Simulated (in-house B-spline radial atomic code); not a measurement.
Inner levels of plutonium as electrons are removed. A shift is the extra binding of the orbital against the neutral atom ([Rn] 5f5/2(6) 7s2). The density at the nucleus is averaged over the nuclear charge. Computed with an all-electron radial atomic-structure program (B-spline basis): Dirac-Hartree-Fock, jj configuration that fills j = l - 1/2 first, finite nuclei.

A number in brackets counts the electrons of a j subshell.

| ion | configuration | shift of 1s1/2 (eV) | radius of 1s1/2 (bohr) | Σ<r²> (bohr²) |
| --- | --- | --- | --- | --- |
| Pu85+ | [He] 2s2 2p1/2(2) 2p3/2(3) | 9544.47 | 0.013207 | 0.02255 |
| Pu86+ | [He] 2s2 2p1/2(2) 2p3/2(2) | ? | ? | ? |
| Pu87+ | [He] 2s2 2p1/2(2) 2p3/2(1) | 10755.4 | 0.013196 | 0.015412 |
| Pu88+ | [He] 2s2 2p1/2(2) | 11368.1 | 0.01319 | 0.011949 |
| Pu89+ | [He] 2s2 2p1/2(1) | 12160 | 0.013178 | 0.0095474 |
| Pu90+ | [He] 2s2 | 12960.1 | 0.013166 | 0.0072055 |
| Pu91+ | [He] 2s1 | ? | ? | ? |
| Pu92+ | 1s2 | 14249.3 | 0.013159 | 0.00048717 |
| Pu93+ | 1s1 | 16240.7 | 0.013089 | 0.00024095 |

(1) Fill in the row of Pu86+.

(2) Fill in the row of Pu91+.

Answers

(1) shift of 1s1/2 (eV): 10147.5; radius of 1s1/2 (bohr): 0.013201; Σ<r²> (bohr²): 0.018945.

(2) shift of 1s1/2 (eV): 13602.6; radius of 1s1/2 (bohr): 0.013165; Σ<r²> (bohr²): 0.0038217.

Cost: 10 timed runs behind this needed 0.09 to 1.7 s of wall time each (median 0.18 s), on one thread (processor not recorded).
